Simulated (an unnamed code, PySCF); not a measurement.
Molecule: ammonia with 1 HF, sum formula NH4F (charge 0, singlet). 
Coordinates optimised at B3LYP-D3(BJ)/def2-TZVP (unnamed code):
```xyz
6

N      0.1284     1.0294    -0.6349
H     -0.2045     0.9143    -1.5858
H     -0.3964     1.7863    -0.2109
H      1.1015     1.3113    -0.6779
F     -0.1501    -1.2032     0.7421
H     -0.0485    -0.3888     0.2398
```
Charge 0, spin multiplicity 1.

Total electronic energies in hartree. Cores are frozen in the correlated levels unless marked. No spin-orbit coupling. Non-relativistic unless marked X2C. CBS(X,Y): correlation extrapolated as X^-3; Hartree-Fock from the larger set. [CCSD(T)-MP2]/basis is that difference in the basis named.

```tsv
level	program	energy (Eh)
HF/6-31G	unnamed code	-156.17094
HF/aug-cc-pVQZ	unnamed code	-156.30681
HF/def2-QZVPPD	unnamed code	-156.30918
PBE/def2-TZVPD	unnamed code	-156.92858
BLYP/def2-TZVPD	unnamed code	(withheld)
TPSS-D4/def2-TZVPD	PySCF + dftd4	-157.10688
B3LYP/def2-TZVPD	unnamed code	(withheld)
BHLYP-D3(BJ)/def2-TZVPD	unnamed code + dftd3	-157.02083
TPSSh-D3(BJ)/def2-TZVPD	PySCF + dftd3	-157.09120
PW6B95-D3(BJ)/def2-TZVPD	PySCF + dftd3	(withheld)
LC-wPBE-D3(BJ)/def2-TZVPD	unnamed code + dftd3	-157.01692
B2PLYP-D3(BJ)/def2-TZVPD	unnamed code + dftd3	-156.99390
MP2/6-31G*	unnamed code	-156.55923
SCS-MP2/6-31G	unnamed code	-156.41591
SCS-MP2/aug-cc-pVDZ	unnamed code	-156.67302
CCSD/cc-pwCVTZ	unnamed code	-156.82632
CCSD(T)/STO-3G	unnamed code	-154.13110
X2C-CCSD(T)/cc-pVTZ-DK	unnamed code	-156.94741
CCSDT/cc-pVDZ	unnamed code	-156.65207
RI-MP2/CBS(def2-TZVPP,def2-QZVPP)+[CCSD(T)-MP2]/def2-TZVPP	unnamed code	-156.9223
RI-MP2/CBS(cc-pVTZ,cc-pVQZ)+[CCSD(T)-MP2]/cc-pVQZ	unnamed code	-156.9169
RI-MP2/CBS(def2-TZVPP,def2-QZVPP)+[CCSD(T)-MP2]/def2-QZVPP	unnamed code	-156.9199
CCSD(T)/CBS(cc-pVTZ,cc-pVQZ)	unnamed code	-156.9154
```

Problem. Some entries are withheld; supply them.

Solution. 
- BLYP/def2-TZVPD, energy (Eh): -157.06481
- B3LYP/def2-TZVPD, energy (Eh): -157.10249
- PW6B95-D3(BJ)/def2-TZVPD, energy (Eh): -157.26112
